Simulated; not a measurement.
Geometry optimisation, DFT PBE, scalar-relativistic, plane waves, PAW.

Input file:

```yaml
accuracy: low
crystal:
  lattice:
    - [11.518769, 0.0, 0.0]
    - [3.83959, 6.650365, 0.0]
    - [0.0, 0.0, 16.418765]
  atoms:
    - { symbol: H, position: [0.1111111, 0.1666667, 0.0609059] }
    - { symbol: H, position: [0.4444444, 0.1666667, 0.0609059] }
    - { symbol: H, position: [0.7777778, 0.1666667, 0.0609059] }
    - { symbol: H, position: [0.1111111, 0.6666667, 0.0609059] }
    - { symbol: H, position: [0.4444444, 0.6666667, 0.0609059] }
    - { symbol: H, position: [0.7777778, 0.6666667, 0.0609059] }
    - { symbol: Si, position: [0.1111111, 0.1666667, 0.1522648] }
    - { symbol: Si, position: [0.4444444, 0.1666667, 0.1522648] }
    - { symbol: Si, position: [0.7777778, 0.1666667, 0.1522648] }
    - { symbol: Si, position: [0.1111111, 0.6666667, 0.1522648] }
    - { symbol: Si, position: [0.4444444, 0.6666667, 0.1522648] }
    - { symbol: Si, position: [0.7777778, 0.6666667, 0.1522648] }
    - { symbol: Si, position: [-0.1111111, 0.3333333, 0.2] }
    - { symbol: Si, position: [0.2222222, 0.3333333, 0.2] }
    - { symbol: Si, position: [0.5555556, 0.3333333, 0.2] }
    - { symbol: Si, position: [-0.1111111, 0.8333333, 0.2] }
    - { symbol: Si, position: [0.2222222, 0.8333333, 0.2] }
    - { symbol: Si, position: [0.5555556, 0.8333333, 0.2] }
    - { symbol: Si, position: [-0.1111111, 0.3333333, 0.3432056] }
    - { symbol: Si, position: [0.2222222, 0.3333333, 0.3432056] }
    - { symbol: Si, position: [0.5555556, 0.3333333, 0.3432056] }
    - { symbol: Si, position: [-0.1111111, 0.8333333, 0.3432056] }
    - { symbol: Si, position: [0.2222222, 0.8333333, 0.3432056] }
    - { symbol: Si, position: [0.5555556, 0.8333333, 0.3432056] }
    - { symbol: Si, position: [0.0, 0.0, 0.3909408] }
    - { symbol: Si, position: [0.3333333, 0.0, 0.3909408] }
    - { symbol: Si, position: [0.6666667, 0.0, 0.3909408] }
    - { symbol: Si, position: [0.0, 0.5, 0.3909408] }
    - { symbol: Si, position: [0.3333333, 0.5, 0.3909408] }
    - { symbol: Si, position: [0.6666667, 0.5, 0.3909408] }
    - { symbol: Ge, position: [0.5167889, 0.6291043, 0.5017896] }
basis:
  ecutwfc: 420.0
kpoints:
  mp_grid: { grid: [1, 2, 1] }
hamiltonian:
  xc: pbe
  pseudopotentials: { kind: paw, paw: { folder: soft_1 } }
scf:
  occupations: { method: fermi_dirac, width: 0.02 }
  lower_state_search: "off"
relax:
  f_tol: 0.08
  max_steps: 25
  adjacent_minimum: "off"
  constraints: [{ sites: [0, 1, 2, 3, 4, 5, 6, 7, 8, 9, 10, 11] }]
```

Run as:

```bash
$ dft run input.yaml --threads 1 --pin off --max-ram 3072MiB --backend cpu --events-out ev --progress --plain --runs-dir out
```

Task: Where does it end, and by what steps?

Result: The forces met the threshold. Limits of this set-up: coarse k mesh, thin slab, slab without dipole correction, low accuracy level. After 11 steps the energy has fallen by 1.596 eV; Ge31 moved furthest, 0.82 Å. Joined: Si26–Ge31 (3.14 → 2.58 Å), Si29–Ge31 (3.29 → 2.57 Å).

```
step  energy less start (eV)  largest force component (eV/Å)  accepted
   0                  0.0000                           1.112       yes
   1                 -0.4690                           1.029       yes
   2                 -0.8186                           0.784       yes
   3                 -1.0287                           0.496       yes
   4                 -1.1138                           0.293       yes
   5                 -1.1925                           0.346       yes
   6                 -1.2731                           0.321       yes
   7                 -1.3888                           0.438       yes
   8                 -1.5240                           0.291       yes
   9                 -1.5787                           0.238       yes
  10                 -1.5695                           0.348        no
  11                 -1.5961                           0.056       yes
```

```xyz
31
Lattice="11.5188 0.0000 0.0000 3.8396 6.6504 0.0000 0.0000 0.0000 16.4188" Properties=species:S:1:pos:R:3
H 1.920 1.108 1.000
H 5.759 1.108 1.000
H 9.599 1.108 1.000
H 3.840 4.434 1.000
H 7.679 4.434 1.000
H 11.519 4.434 1.000
Si 1.920 1.108 2.500
Si 5.759 1.108 2.500
Si 9.599 1.108 2.500
Si 3.840 4.434 2.500
Si 7.679 4.434 2.500
Si 11.519 4.434 2.500
Si -0.012 2.223 3.337
Si 3.838 2.211 3.358
Si 7.682 2.206 3.168
Si 1.920 5.545 3.261
Si 5.750 5.546 3.245
Si 9.609 5.544 3.188
Si -0.088 2.049 5.759
Si 3.884 2.154 5.823
Si 7.657 2.304 5.510
Si 2.053 5.601 5.647
Si 5.609 5.628 5.583
Si 9.546 5.479 5.531
Si -0.005 -0.056 6.864
Si 3.794 -0.158 6.399
Si 7.676 0.004 5.699
Si 1.863 3.281 5.808
Si 5.821 3.432 6.383
Si 9.517 3.340 6.457
Ge 7.650 4.396 7.902
```

Time of the run: 2.4 min on 1 thread of Arm Neoverse V2 (shared host), peak memory 1.2 GiB.
